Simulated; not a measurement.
Input:

Input:
```yaml
crystal:
  periodic: [false, false, false]
  atoms:
    - {symbol: In, position_ang: [0.67351090, 0.03819851, -0.08033283]}
    - {symbol: Cl, position_ang: [-1.21404545, 1.40627265, -1.23000735]}
    - {symbol: Cl, position_ang: [-0.72725068, -1.51637424, 1.46155493]}
basis:
  gaussian:
    orbitals: def2-TZVPD
hamiltonian:
  xc: {name: CAM-B3LYP}
total_charge: -1
output: {forces: true}
```

### Question
What final total energy does it print?

### Answer
-1110.78136 Eh (CAM-B3LYP/def2-TZVPD). The basis has 148 functions.
